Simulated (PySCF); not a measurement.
Species: Sn(PMe2)H3, C2H9PSn.
Bonds: Sn1–P2, P2–C3, P2–C4. Hydrogens: H11, H12, H13 on Sn1; H5, H6, H7 on C3; H8, H9, H10 on C4.

Method: PBE0-D3(BJ)/def2-SVP geometry optimisation, gas phase, def2 core potentials past Kr (PySCF 2.14.0).

Task: How far are the bound atoms from Sn1?

Result: 4 atoms: H11 1.715 Å, H12 1.715 Å, H13 1.722 Å, P2 2.518 Å. The nearest atom not counted as bound is C4, at 3.35 Å (others tie with it).

Task: List the angles at Sn1.

Result: 
```tsv
angle	degrees	distance of the outer atoms (Å)
P2–Sn1–H13	110.8	3.52
P2–Sn1–H11	109.6	3.49
P2–Sn1–H12	109.5	3.49
H11–Sn1–H12	109.1	2.80
H11–Sn1–H13	108.9	2.80
H12–Sn1–H13	108.9	2.80
```

Task: What is the shape at Sn1?

Result: Tetrahedral: angles from 108.9° to 110.8°; τ4 = (360° − α − β)/141° = 0.99 with α and β the two widest (0 for a square, 1 for a tetrahedron).

Task: What are the other bond lengths?

Result: P2–C3, P2–C4 1.861 Å; C3–H5 and 5 like bonds 1.101 Å.

Task: Give some angles away from the centre.

Result: Sn1–P2–C3 98.7°, C3–P2–C4 99.7°.

Task: What are the rotational constants (commonest isotopes, rigid rotor)?

Result: A = 5216, B = 1480, C = 1302 MHz: a near-prolate asymmetric top.

Point group: near Cs, missed by 0.08 Å at most; the miss may be what the optimiser left on a soft mode. Charge 0, singlet. Stationary, but not proved a minimum.

On one thread of an x86-64 server (shared host), this took 52 s wall. That covers the optimisation of the geometry.
